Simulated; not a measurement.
Consider the cleavage of the Si–Al bond: `[AlH2][S][AlH][SiH3]` + `CO[SiH](O)O` → `CO[SiH](O)O[SiH3]` + `[AlH2][S][AlH2]`.

Isolated molecules relaxed with PBE0-D4/def2-TZVP; ΔE leaves out vibrations. CCSD(T)/CBS is the MP2 limit (def2-TZVPP, def2-QZVPP) plus CCSD(T) − MP2 in def2-TZVPP, frozen cores. Functionals use def2-TZVPP. B3LYP here is the variant with VWN-RPA as its local correlation; programs differ in this. Each species was taken in one conformer, which may not be the lowest. Close contacts that the SMILES don't draw, and that count in the energies: H···Al 2.01 Å in `[AlH2][S][AlH][SiH3]`.

Problem. Is it downhill or uphill in electronic energy at CCSD(T)/CBS, and by how much? (Estimate.)

Solution. The program gave: Downhill: ΔE = -89.3 kJ/mol.

Problem. What do these levels give: PBE-D4, PBE0-D4, ωB97M-V, PBE, r2SCAN, PBE0, B3LYP, HF/def2-TZVPP, MP2/def2-TZVPP, CCSD(T)/def2-TZVPP, MP2/def2-QZVPP, SCS-MP2/def2-QZVPP? (Best estimate.)

Solution. The calculation gave: PBE-D4 -54.2, PBE0-D4 -64.4, ωB97M-V -90.4, PBE -56.6, r2SCAN -76.8, PBE0 -66.4, B3LYP -100.0, HF/def2-TZVPP -141.1, MP2/def2-TZVPP -96.7, CCSD(T)/def2-TZVPP -89.4, MP2/def2-QZVPP -97.7, SCS-MP2/def2-QZVPP -107.4 kJ/mol.

Largest T1 diagnostic among the species: 0.013.

In def2-TZVPP, CCSD(T) changes the Hartree–Fock value by +51.8 kJ/mol (the triples alone add +7.7 kJ/mol) and MP2 changes it by +44.4 kJ/mol. From PBE to PBE0 (25 % exact exchange), in def2-TZVPP and without D4, ΔE moves by −9.8 kJ/mol. The D4 term adds +4.3 kJ/mol with B3LYP and +2.0 kJ/mol with PBE0; it sums over pairs of atoms, weighted by their polarisabilities, and B3LYP, whose exchange is more repulsive, gets the larger term.

Wall times of runs on species here (7 to 14 atoms): PBE-D4/def2-TZVPP single point (4 runs), 2.1 to 6 s each on 2 to 4 threads, plus one NVIDIA H100 GPU for one of the runs; PBE0-D4/def2-TZVP vibrational analysis (3 runs), 63 s to 4.4 min each on 2 to 4 threads. They ran on various AMD EPYC and Arm Neoverse processors (where recorded). Some hosts and some GPUs were shared, so the times are rough. The program was a development build.
